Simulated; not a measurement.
U46+, configuration [Kr] 4d10 (the NIST ground configuration).

Method: scalar-relativistic Kohn-Sham, PBE, spin-polarised, spherical densities, finite nucleus; Fermi nuclear charge, rms radius 5.8571 fm; computed with a radial shooting solver on a logarithmic mesh with Libxc functionals.

Energy parts (Ry):
total: -53177.9068
kinetic: 62914.6838
electron-nucleus: -127191.7548
Hartree: 11867.7596
exchange-correlation: -768.5954

Orbitals (lengths in bohr, moments of r in powers of bohr; r(max) is where P^2 peaks):
\begin{tabular}{lrrrr}
orbital & occ. & eigenvalue (Ry) & <r^4> & r(max) \\ \hline
1s & 2 & -8675.029 & 1.961e-07 & 0.008131 \\
2s & 2 & -1748.541 & 0.00002685 & 0.04832 \\
2p & 6 & -1479.969 & 0.00002441 & 0.04127 \\
3s & 2 & -555.8317 & 0.0009175 & 0.1364 \\
3p & 6 & -480.8835 & 0.001078 & 0.1390 \\
3d & 10 & -416.5806 & 0.0008194 & 0.1136 \\
4s & 2 & -240.8396 & 0.01465 & 0.2943 \\
4p & 6 & -214.1723 & 0.01852 & 0.3103 \\
4d & 10 & -188.8814 & 0.01973 & 0.3067 \\
\end{tabular}

The highest occupied level is 4d at -2569.9 eV. Summed over all electrons, <r^2> = 2.507 bohr^2, which gives a Langevin (diamagnetic) susceptibility term of -1.99 x 10^-6 cm^3/mol. For comparison, the ionisation energy in NIST's Atomic Spectra Database is 2578 eV (theoretical). In exact Kohn-Sham theory the highest level is minus the ionisation energy; the functional's error, spin-orbit coupling or QED terms that a run lacks, the filling of open shells and the uncertainty of a tabulated value can all part the two.

Beside tabulated values, note that scalar-relativistic runs lack spin-orbit coupling.

The run behind this took 0.2 s (wall time) on one thread (processor not recorded).
